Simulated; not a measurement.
All-electron atom: Es+ in [Rn] 5f11 7s1 (the NIST ground configuration). All-electron calculation, scalar-relativistic Kohn-Sham, PBE, spin-polarised, spherical densities, finite nucleus; open shells are filled with parallel spins first (spin-orbit coupling, left out, can overturn this in heavy ions); Fermi nuclear charge, rms radius 5.85 fm (estimated from 0.836 A^(1/3) + 0.57 fm); hard spherical wall at 2 bohr. Program: a radial shooting solver on a logarithmic mesh with Libxc functionals.

Local quantities along the radius. ELF = 1/(1 + alpha^2) is the electron localisation function; alpha = (tau - tau_W)/tau_unif compares the Pauli kinetic energy density with that of the uniform gas (summed over spins); -r V(r) is the screened charge that the Kohn-Sham potential of spin up presents (atomic units). tau is taken from the large components.

r (bohr),ELF,alpha,-r V(r)
0.0005763,1.000,0.01534,98.64
0.0007504,1.000,0.01717,98.51
0.0009772,1.000,0.01965,98.33
0.001272,0.999,0.02312,98.10
0.001657,0.999,0.02814,97.81
0.002157,0.999,0.03571,97.43
0.002809,0.998,0.04775,96.95
0.003629,0.995,0.06733,96.35
0.004725,0.989,0.1037,95.58
0.006153,0.970,0.1750,94.60
0.008012,0.905,0.3241,93.38
0.01043,0.713,0.6338,91.87
0.01358,0.438,1.133,89.99
0.01769,0.336,1.404,87.70
0.02285,0.467,1.068,85.05
0.02975,0.685,0.6780,81.79
0.03874,0.743,0.5885,77.90
0.05045,0.568,0.8728,73.33
0.06569,0.351,1.360,68.08
0.08553,0.507,0.9870,62.25
0.1114,0.701,0.6532,55.82
0.1439,0.532,0.9379,49.09
0.1873,0.325,1.440,41.83
0.2439,0.630,0.7661,34.64
0.3176,0.678,0.6892,27.69
0.4136,0.353,1.353,21.34
0.5386,0.447,1.112,15.76
0.7013,0.589,0.8360,10.78
0.9059,0.506,0.9873,6.813
1.18,0.532,0.9370,3.955
1.536,0.607,0.8042,2.586

On this mesh the ELF has minima near r = 0.018, 0.066, 0.19, 0.47, 0.91 bohr, which separate the shells, and maxima near 0.039 (0.74), 0.11 (0.70), 0.28 (0.71), 0.70 (0.59), 1.5 (0.61).

The run behind this needed 0.32 s (wall time) on one thread (processor not recorded).
